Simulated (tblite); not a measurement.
Species: C5H9O2 (doublet state).
Numbering: `[CH2:1][O:2][C:3]1([CH2:4][OH:5])[CH2:6][CH2:7]1` (hydrogens: H8, H9 on C1; H10, H11 on C4; H12 on O5; H13, H14 on C6; H15, H16 on C7)

A start from a force field or distance geometry was refined with tblite, GFN2-xTB geometry optimisation, gas phase. Values at the start:

```tsv
coordinate	start
C1–O2	1.350 Å
C1–H8	1.069 Å
O2–C3	1.442 Å
C3–C4	1.496 Å
C3–C6	1.522 Å
C4–O5	1.436 Å
C4–H10	1.104 Å
C4–H11	1.087 Å
O5–H12	0.970 Å
C6–C7	1.507 Å
C6–H13	1.071 Å
C6–H14	1.077 Å
C1–O2–C3	114.2°
O2–C3–C4	115.7°
O2–C3–C6	116.9°
O2–C3–C7	113.8°
C3–C4–O5	109.1°
C3–C6–C7	60.0°
C4–C3–C6	120.8°
C6–C3–C7	59.5°
C1–O2–C3–C4	-80°
O2–C3–C4–O5	-58°
O2–C3–C6–C7	103°
O2–C3–C7–C6	-108°
```

Problem. How do these coordinates change at the GFN2-xTB level?

Solution. 
| coordinate | GFN2-xTB (Å or °) | change |
| --- | --- | --- |
| O2–C3 | 1.402 | -0.040 |
| C4–O5 | 1.404 | -0.032 |
| C3–C4 | 1.522 | +0.026 |
| C3–C6 | 1.502 | -0.020 |
| C1–O2 | 1.366 | +0.016 |
| C6–H13 | 1.079 | +0.008 |
| C1–H8 | 1.075 | +0.006 |
| O5–H12 | 0.965 | -0.005 |
| C4–H11 | 1.091 | +0.004 |
| C6–C7 | 1.503 | -0.004 |
| C6–H14 | 1.080 | +0.003 |
| C4–H10 | 1.103 | -0.001 |
| O2–C3–C4 | 112.2 | -3.5 |
| C3–C4–O5 | 111.8 | +2.7 |
| O2–C3–C7 | 116.1 | +2.3 |
| O2–C3–C6 | 118.9 | +2.0 |
| C1–O2–C3 | 115.9 | +1.7 |
| C6–C3–C7 | 60.2 | +0.7 |
| C4–C3–C6 | 120.2 | -0.6 |
| C3–C6–C7 | 59.8 | -0.2 |
| O2–C3–C4–O5 | -66 | -8 |
| C1–O2–C3–C4 | -77 | +3 |
| O2–C3–C6–C7 | 105 | +2 |
| O2–C3–C7–C6 | -110 | -2 |

The energy falls by 2.8 kcal/mol over 67 L-BFGS steps, the largest force on an atom goes from 1.64 to 0.009 eV/Å, and the atoms move by 0.093 Å rms after alignment. The bond that changes most is O2–C3 (ends: oxygen bonded to 2 C; carbon bonded to 3 C and O), which shortens by 0.040 Å. Bonds longer at the end by more than 0.005 Å: 4 of 16; shorter: 6. Among the dihedrals that turn most is H8–C1–O2–C3, from -5° to -23°. Rotational constants go from 3109, 2694, 1805 to 3146, 2675, 1801 MHz.

The run took 0.34 s of wall time on one thread, Arm Neoverse V1 (aarch64), no GPU, on a shared host.

Its GFN2-xTB frequencies are all real (lowest 63 cm⁻¹).

One conformer stands for the species.

All values are computed, not measured.
